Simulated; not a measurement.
Values are calculated unless marked as measured or tabulated.
All-electron atom: Cl+ in [Ne] 3s2 3p3.75 4s0.25 (fractional occupations, a model configuration). Code: a radial shooting solver on a logarithmic mesh with Libxc functionals. Model: scalar-relativistic Kohn-Sham, BLYP, spin-polarised, spherical densities, point nucleus; open shells are filled with parallel spins first.

X-ray form factor f0, the Fourier transform of the density (f0(0) = 16):

sin(theta)/lambda (1/angstrom),f0 (electrons)
0.05,15.570
0.1,14.512
0.15,13.197
0.2,11.866
0.25,10.664
0.3,9.661
0.4,8.235
0.5,7.307
0.6,6.573
0.8,5.225
1,4.014
1.25,2.880
1.5,2.167
2,1.505

Cost: the run behind this took 0.12 s of wall time on one thread (processor not recorded).
